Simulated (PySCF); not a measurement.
PySCF job for BeBr2, SMILES [Br][Be][Br], M06-2X/def2-TZVPD. Coordinates come from a B3LYP-D3(BJ)/def2-TZVP optimisation.

```python
import numpy as np
from pyscf import gto, scf, dft, lo
from pyscf.data import radii
from pyscf.prop.polarizability import rks as pol

mol = gto.M(
    atom='''
    Be    0.00000000    0.00000000    0.00000000
    Br    0.00000000    0.00000000   -1.95566541
    Br    0.00000000    0.00000000    1.95566541
    ''',
    basis='def2-TZVPD',
    charge=0,
    spin=0,
    symmetry=True,
    symmetry_subgroup='D2h',
    max_memory=1600,
    verbose=4,
)
mf = dft.RKS(mol, xc='m06-2x').density_fit(auxbasis='def2-universal-jkfit')
mf.grids.level = 4
mf.conv_tol = 1e-10
mf.max_cycle = 100
mf.kernel()
mf.analyze()

# [left out here: the lines that compute and print the populations, bond orders and multipoles]
```

Log of the run:

```
[...]
MO #10 (B3g #1), energy= -57.1832701183295 occ= 2
MO #11 (B1u #4), energy= -9.03156530146061 occ= 2
MO #12 (Ag #4), energy= -9.03156120756951 occ= 2
MO #13 (B1u #5), energy= -6.85182858807509 occ= 2
MO #14 (Ag #5), energy= -6.85182785949924 occ= 2
MO #15 (B2u #2), energy= -6.84891898636722 occ= 2
MO #16 (B3u #2), energy= -6.8489189863672 occ= 2
MO #17 (B2g #2), energy= -6.84891843309249 occ= 2
MO #18 (B3g #2), energy= -6.84891843309251 occ= 2
MO #19 (Ag #6), energy= -4.34606920475862 occ= 2
MO #20 (B1u #6), energy= -2.88575221157905 occ= 2
MO #21 (Ag #7), energy= -2.88573254806279 occ= 2
MO #22 (B2g #3), energy= -2.88443423295736 occ= 2
MO #23 (B3g #3), energy= -2.88443423295735 occ= 2
MO #24 (B2u #3), energy= -2.88443185253274 occ= 2
MO #25 (B3u #3), energy= -2.88443185253275 occ= 2
MO #26 (B1u #7), energy= -2.88176742905576 occ= 2
MO #27 (Au #1), energy= -2.88176555590369 occ= 2
MO #28 (Ag #8), energy= -2.88176466536671 occ= 2
MO #29 (B1g #1), energy= -2.88176279252668 occ= 2
MO #30 (Ag #9), energy= -0.866853616026907 occ= 2
MO #31 (B1u #8), energy= -0.865135156242093 occ= 2
MO #32 (Ag #10), energy= -0.457551113074286 occ= 2
MO #33 (B1u #9), energy= -0.435276432214086 occ= 2
MO #34 (B2u #4), energy= -0.390836524285102 occ= 2
MO #35 (B3u #4), energy= -0.390836524285098 occ= 2
MO #36 (B2g #4), energy= -0.369759367990349 occ= 2
MO #37 (B3g #4), energy= -0.369759367990351 occ= 2
MO #38 (Ag #11), energy= -0.0143976229297298 occ= 0
MO #39 (B2u #5), energy= 0.00100554199847203 occ= 0
MO #40 (B3u #5), energy= 0.00100554199847025 occ= 0
MO #41 (B1u #10), energy= 0.0164896649643929 occ= 0
MO #42 (B2u #6), energy= 0.0303212177524061 occ= 0
MO #43 (B3u #6), energy= 0.0303212177524008 occ= 0
MO #44 (Ag #12), energy= 0.0391753552355816 occ= 0
MO #45 (B2g #5), energy= 0.0545222130124463 occ= 0
MO #46 (B3g #5), energy= 0.0545222130124463 occ= 0
MO #47 (B1u #11), energy= 0.0712914340229451 occ= 0
MO #48 (Ag #13), energy= 0.0777224808501931 occ= 0
MO #49 (B2u #7), energy= 0.0883374046119805 occ= 0
MO #50 (B3u #7), energy= 0.0883374046118677 occ= 0
MO #51 (B1g #2), energy= 0.123110388315849 occ= 0
MO #52 (Ag #14), energy= 0.123110737263286 occ= 0
MO #53 (B1u #12), energy= 0.165480145628877 occ= 0
MO #54 (Au #2), energy= 0.165922081952126 occ= 0
MO #55 (B1u #13), energy= 0.165922474388546 occ= 0
MO #56 (Ag #15), energy= 0.189798360610673 occ= 0
MO #57 (B1u #14), energy= 0.196735133171386 occ= 0
MO #58 (Ag #16), energy= 0.205241899878407 occ= 0
MO #59 (B2g #6), energy= 0.20727346648091 occ= 0
MO #60 (B3g #6), energy= 0.207273466480906 occ= 0
MO #61 (B2u #8), energy= 0.22539284724259 occ= 0
MO #62 (B3u #8), energy= 0.225392847242621 occ= 0
MO #63 (B1u #15), energy= 0.313313695738057 occ= 0
MO #64 (B2u #9), energy= 0.327140047904583 occ= 0
MO #65 (B3u #9), energy= 0.327140047904528 occ= 0
MO #66 (Ag #17), energy= 0.329382398029576 occ= 0
MO #67 (B2g #7), energy= 0.375041379798668 occ= 0
MO #68 (B3g #7), energy= 0.375041379798668 occ= 0
MO #69 (B1u #16), energy= 0.391716190020055 occ= 0
MO #70 (B1g #3), energy= 0.412233947565006 occ= 0
MO #71 (Ag #18), energy= 0.412235511905121 occ= 0
MO #72 (B2g #8), energy= 0.438657485645467 occ= 0
MO #73 (B3g #8), energy= 0.438657485645466 occ= 0
MO #74 (Au #3), energy= 0.485311064669841 occ= 0
MO #75 (B1u #17), energy= 0.485314657108209 occ= 0
MO #76 (B1g #4), energy= 0.489159358088595 occ= 0
MO #77 (Ag #19), energy= 0.489161178333874 occ= 0
MO #78 (B2u #10), energy= 0.501615040740292 occ= 0
MO #79 (B3u #10), energy= 0.50161504074035 occ= 0
MO #80 (Ag #20), energy= 0.52495110182655 occ= 0
MO #81 (B2u #11), energy= 0.575093764174841 occ= 0
MO #82 (B3u #11), energy= 0.575093764174845 occ= 0
MO #83 (B1u #18), energy= 0.594272515186574 occ= 0
MO #84 (Ag #21), energy= 0.679702394920108 occ= 0
MO #85 (B1u #19), energy= 0.765823929841874 occ= 0
MO #86 (B2g #9), energy= 0.81908255510388 occ= 0
MO #87 (B3g #9), energy= 0.819082555103897 occ= 0
MO #88 (Ag #22), energy= 0.924442974569979 occ= 0
MO #89 (Ag #23), energy= 1.03452287275647 occ= 0
MO #90 (B1u #20), energy= 1.14248528515789 occ= 0
MO #91 (B1g #5), energy= 1.51796528868481 occ= 0
MO #92 (Ag #24), energy= 1.51800389749879 occ= 0
MO #93 (Au #4), energy= 1.5322289116427 occ= 0
MO #94 (B1u #21), energy= 1.53223326562796 occ= 0
MO #95 (B2g #10), energy= 1.5341578203707 occ= 0
MO #96 (B3g #10), energy= 1.5341578203707 occ= 0
MO #97 (B2u #12), energy= 1.53893778243433 occ= 0
MO #98 (B3u #12), energy= 1.53893778243433 occ= 0
MO #99 (Au #5), energy= 1.54279011919305 occ= 0
MO #100 (B1u #22), energy= 1.5428423128181 occ= 0
MO #101 (B1u #23), energy= 1.5468747332241 occ= 0
MO #102 (B2g #11), energy= 1.5583662499553 occ= 0
MO #103 (B3g #11), energy= 1.5583662499553 occ= 0
MO #104 (B2u #13), energy= 1.55836629209313 occ= 0
MO #105 (B3u #13), energy= 1.55836629209313 occ= 0
MO #106 (Ag #25), energy= 1.57357336017913 occ= 0
MO #107 (B1g #6), energy= 1.61137645706839 occ= 0
MO #108 (Ag #26), energy= 1.61139452752216 occ= 0
MO #109 (B2g #12), energy= 1.69450413105824 occ= 0
MO #110 (B3g #12), energy= 1.69450413105825 occ= 0
MO #111 (B2u #14), energy= 1.70232708656882 occ= 0
MO #112 (B3u #14), energy= 1.70232708656882 occ= 0
MO #113 (B2u #15), energy= 1.80120856480536 occ= 0
MO #114 (B3u #15), energy= 1.80120856480539 occ= 0
MO #115 (B1u #24), energy= 1.85032544060328 occ= 0
MO #116 (Ag #27), energy= 1.86365891367075 occ= 0
MO #117 (B2g #13), energy= 2.01288600456711 occ= 0
MO #118 (B3g #13), energy= 2.01288600456713 occ= 0
MO #119 (Ag #28), energy= 2.08784575462817 occ= 0
MO #120 (B1u #25), energy= 2.30991826385696 occ= 0
MO #121 (B1g #7), energy= 4.1691202066133 occ= 0
MO #122 (Ag #29), energy= 4.1691461360877 occ= 0
MO #123 (Au #6), energy= 4.17718416731814 occ= 0
MO #124 (B1u #26), energy= 4.17720954294731 occ= 0
MO #125 (B2g #14), energy= 4.22871857977583 occ= 0
MO #126 (B3g #14), energy= 4.22871857977586 occ= 0
MO #127 (B1u #27), energy= 4.23832772408325 occ= 0
MO #128 (B2u #16), energy= 4.24171740323646 occ= 0
MO #129 (B3u #16), energy= 4.24171740323648 occ= 0
MO #130 (Ag #30), energy= 4.26778745321562 occ= 0
MO #131 (B2u #17), energy= 5.384633218883 occ= 0
MO #132 (B3u #17), energy= 5.38463321888299 occ= 0
MO #133 (B1u #28), energy= 6.43166910582816 occ= 0
MO #134 (Ag #31), energy= 7.58191163277578 occ= 0
MO #135 (B1u #29), energy= 7.72012456559101 occ= 0
MO #136 (Ag #32), energy= 8.25217325243 occ= 0
 ** Mulliken pop on meta-lowdin orthogonal AOs  **
 ** Mulliken pop  **
pop of  0 Be 1s           1.99984
pop of  0 Be 2s           0.52369
pop of  0 Be 3s           0.00884
pop of  0 Be 4s           0.00023
pop of  0 Be 5s           0.00067
pop of  0 Be 2px          0.03987
pop of  0 Be 2py          0.03987
pop of  0 Be 2pz          0.03526
pop of  0 Be 3px          0.00811
pop of  0 Be 3py          0.00811
pop of  0 Be 3pz          0.02410
pop of  0 Be 4px          0.00006
pop of  0 Be 4py          0.00006
pop of  0 Be 4pz          0.00101
pop of  0 Be 5px          0.00162
pop of  0 Be 5py          0.00162
pop of  0 Be 5pz          0.01607
pop of  0 Be 3dxy         0.00000
pop of  0 Be 3dyz         0.00496
pop of  0 Be 3dz^2        0.00203
pop of  0 Be 3dxz         0.00496
pop of  0 Be 3dx2-y2      0.00000
pop of  1 Br 1s           1.99997
pop of  1 Br 2s           1.99917
pop of  1 Br 3s           1.99884
pop of  1 Br 4s           1.93667
pop of  1 Br 5s           0.00422
pop of  1 Br 6s           0.00279
pop of  1 Br 7s           0.00141
pop of  1 Br 2px          1.99998
pop of  1 Br 2py          1.99998
pop of  1 Br 2pz          1.99998
pop of  1 Br 3px          1.99984
pop of  1 Br 3py          1.99984
pop of  1 Br 3pz          1.99981
pop of  1 Br 4px          1.95740
pop of  1 Br 4py          1.95740
pop of  1 Br 4pz          1.72524
pop of  1 Br 5px          0.00242
pop of  1 Br 5py          0.00242
pop of  1 Br 5pz          0.00102
pop of  1 Br 6px          0.00021
pop of  1 Br 6py          0.00021
pop of  1 Br 6pz          0.00306
pop of  1 Br 7px          0.00017
pop of  1 Br 7py          0.00017
pop of  1 Br 7pz          0.00062
pop of  1 Br 3dxy         1.99997
pop of  1 Br 3dyz         1.99997
pop of  1 Br 3dz^2        1.99997
pop of  1 Br 3dxz         1.99997
pop of  1 Br 3dx2-y2      1.99997
pop of  1 Br 4dxy         0.00000
pop of  1 Br 4dyz         0.00732
pop of  1 Br 4dz^2        0.01566
pop of  1 Br 4dxz         0.00732
pop of  1 Br 4dx2-y2      0.00000
pop of  1 Br 5dxy         0.00001
pop of  1 Br 5dyz         0.00319
pop of  1 Br 5dz^2        0.00038
pop of  1 Br 5dxz         0.00319
pop of  1 Br 5dx2-y2      0.00001
pop of  1 Br 6dxy         0.00001
pop of  1 Br 6dyz         0.00117
pop of  1 Br 6dz^2        0.00174
pop of  1 Br 6dxz         0.00117
pop of  1 Br 6dx2-y2      0.00001
pop of  1 Br 7dxy         0.00000
pop of  1 Br 7dyz         0.00015
pop of  1 Br 7dz^2        0.00069
pop of  1 Br 7dxz         0.00015
pop of  1 Br 7dx2-y2      0.00000
pop of  1 Br 4f-3         0.00000
pop of  1 Br 4f-2         0.00000
pop of  1 Br 4f-1         0.00085
pop of  1 Br 4f+0         0.00289
pop of  1 Br 4f+1         0.00085
pop of  1 Br 4f+2         0.00000
pop of  1 Br 4f+3         0.00000
pop of  2 Br 1s           1.99997
pop of  2 Br 2s           1.99917
pop of  2 Br 3s           1.99884
pop of  2 Br 4s           1.93667
pop of  2 Br 5s           0.00422
pop of  2 Br 6s           0.00279
pop of  2 Br 7s           0.00141
pop of  2 Br 2px          1.99998
pop of  2 Br 2py          1.99998
pop of  2 Br 2pz          1.99998
pop of  2 Br 3px          1.99984
pop of  2 Br 3py          1.99984
pop of  2 Br 3pz          1.99981
pop of  2 Br 4px          1.95740
pop of  2 Br 4py          1.95740
pop of  2 Br 4pz          1.72524
pop of  2 Br 5px          0.00242
pop of  2 Br 5py          0.00242
pop of  2 Br 5pz          0.00102
pop of  2 Br 6px          0.00021
pop of  2 Br 6py          0.00021
pop of  2 Br 6pz          0.00306
pop of  2 Br 7px          0.00017
pop of  2 Br 7py          0.00017
pop of  2 Br 7pz          0.00062
pop of  2 Br 3dxy         1.99997
pop of  2 Br 3dyz         1.99997
pop of  2 Br 3dz^2        1.99997
pop of  2 Br 3dxz         1.99997
pop of  2 Br 3dx2-y2      1.99997
pop of  2 Br 4dxy         0.00000
pop of  2 Br 4dyz         0.00732
pop of  2 Br 4dz^2        0.01566
pop of  2 Br 4dxz         0.00732
pop of  2 Br 4dx2-y2      0.00000
pop of  2 Br 5dxy         0.00001
pop of  2 Br 5dyz         0.00319
pop of  2 Br 5dz^2        0.00038
pop of  2 Br 5dxz         0.00319
pop of  2 Br 5dx2-y2      0.00001
pop of  2 Br 6dxy         0.00001
pop of  2 Br 6dyz         0.00117
pop of  2 Br 6dz^2        0.00174
pop of  2 Br 6dxz         0.00117
pop of  2 Br 6dx2-y2      0.00001
pop of  2 Br 7dxy         0.00000
pop of  2 Br 7dyz         0.00015
pop of  2 Br 7dz^2        0.00069
pop of  2 Br 7dxz         0.00015
pop of  2 Br 7dx2-y2      0.00000
pop of  2 Br 4f-3         0.00000
pop of  2 Br 4f-2         0.00000
pop of  2 Br 4f-1         0.00085
pop of  2 Br 4f+0         0.00289
pop of  2 Br 4f+1         0.00085
pop of  2 Br 4f+2         0.00000
pop of  2 Br 4f+3         0.00000
 [note: PySCF takes these on meta-Lowdin orbitals]
 ** Mulliken atomic charges  **
charge of    0Be =      1.27903
charge of    1Br =     -0.63951
charge of    2Br =     -0.63951
Dipole moment(X, Y, Z, Debye):  0.00000,  0.00000, -0.00000
Mulliken charges [-0.0063  0.0031  0.0031] spin [0. 0. 0.]
lowdin charges [-0.4766  0.2383  0.2383] spin [0. 0. 0.]
meta_lowdin charges [ 1.279  -0.6395 -0.6395] spin [0. 0. 0.]
IAO charges [ 1.451  -0.7255 -0.7255] spin [0. 0. 0.]
bond order Be1-Br2: Mayer 1.417, Wiberg (Lowdin) 1.974
bond order Be1-Br3: Mayer 1.417, Wiberg (Lowdin) 1.974
bond order Br2-Br3: Mayer 0.102, Wiberg (Lowdin) 0.246
dipole / D [ 0.  0. -0.] traceless quadrupole (Buckingham) / D A [[ 1.7035  0.      0.    ]
 [ 0.      1.7035  0.    ]
 [ 0.      0.     -3.4071]]
ESP charges [ 0.367  -0.1835 -0.1835]
Isotropic polarizability 56.5128767942
Polarizability anisotropy 27.9050488201
```

The run converged.

Cost: very roughly 60 core-seconds.
